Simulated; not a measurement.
Cu V, 25 electrons, occupied as [Ar] 3d7. Calculated with a radial shooting solver on a logarithmic mesh with Libxc functionals: Dirac Kohn-Sham, revPBE, spin-unpolarised, spherical densities, point nucleus; open shells are shared between the two j in proportion to 2j + 1.

Unscreened Slater integrals over Kohn-Sham orbitals (cm^-1). Large and small components are both included. Empty in this configuration: 4s1/2.

\begin{tabular}{lr}
integral & value \\ \hline
F0(3d5/2,3d5/2) & 250260 \\
F2(3d5/2,3d5/2) & 118160 \\
F4(3d5/2,3d5/2) & 73988 \\
F0(3d5/2,3d3/2) & 250820 \\
F2(3d5/2,3d3/2) & 118400 \\
G2(3d5/2,3d3/2) & 118270 \\
G4(3d5/2,3d3/2) & 74055 \\
F0(3d5/2,3p3/2) & 259710 \\
F2(3d5/2,3p3/2) & 124300 \\
G1(3d5/2,3p3/2) & 152550 \\
G3(3d5/2,3p3/2) & 93530 \\
F0(3d5/2,3p1/2) & 261330 \\
G3(3d5/2,3p1/2) & 94159 \\
F0(3d5/2,4s1/2) & 128740 \\
G2(3d5/2,4s1/2) & 14335 \\
F0(3d3/2,3d3/2) & 251390 \\
F2(3d3/2,3d3/2) & 118650 \\
F0(3d3/2,3p3/2) & 260310 \\
F2(3d3/2,3p3/2) & 124530 \\
G1(3d3/2,3p3/2) & 152700 \\
G3(3d3/2,3p3/2) & 93635 \\
F0(3d3/2,3p1/2) & 261930 \\
G1(3d3/2,3p1/2) & 154100 \\
F0(3d3/2,4s1/2) & 128810 \\
G2(3d3/2,4s1/2) & 14219 \\
F0(3p3/2,3p3/2) & 271960 \\
F2(3p3/2,3p3/2) & 136370 \\
F0(3p3/2,3p1/2) & 273690 \\
G2(3p3/2,3p1/2) & 137060 \\
F0(3p3/2,4s1/2) & 130350 \\
G1(3p3/2,4s1/2) & 9970.1 \\
F0(3p1/2,3p1/2) & 275470 \\
F0(3p1/2,4s1/2) & 130550 \\
G1(3p1/2,4s1/2) & 9881.1 \\
F0(4s1/2,4s1/2) & 102980 \\
\end{tabular}

Timing: the run behind this took 0.13 s on one thread (processor not recorded).
